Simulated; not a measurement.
Task: Valence configurations of Hs+ (all share [Rn]). Calculated with a radial shooting solver on a logarithmic mesh with Libxc functionals: scalar-relativistic Kohn-Sham, PBE, spin-polarised, spherical densities, point nucleus; open shells are filled with parallel spins first (spin-orbit coupling, left out, can overturn this in heavy ions). Order these by energy: 5f13 6d5.5 7s1 7p1.5; 5f14 6d5 7s1 7p1; 5f13 6d5.5 7s2 7p0.5; 5f11 6d6 7s1 7p3; 5f13 6d6 7s1 7p1; 5f13 6d6 7s2; 5f13 6d5 7s2 7p1; 5f13.5 6d6 7s0.5 7p1; 5f14 6d5 7s2; 5f14 6d6 7s1.

Result: From the lowest, in eV above it: 5f14 6d5 7s2 0.000; 5f14 6d6 7s1 2.103; 5f14 6d5 7s1 7p1 6.275; 5f13.5 6d6 7s0.5 7p1 29.375; 5f13 6d6 7s2 42.238; 5f13 6d5.5 7s2 7p0.5 45.418; 5f13 6d5 7s2 7p1 48.787; 5f13 6d6 7s1 7p1 49.303; 5f13 6d5.5 7s1 7p1.5 52.429; 5f11 6d6 7s1 7p3 168.17. NIST lists [Rn] 5f14 6d5 7s2 as the ground configuration; this level of theory agrees among the configurations tried. The energies are those of spherical high-spin densities, not of single terms.

Time and hardware: 10 timed runs behind this needed 0.42 to 0.46 s of wall time each (median 0.43 s), on one thread (processor not recorded).
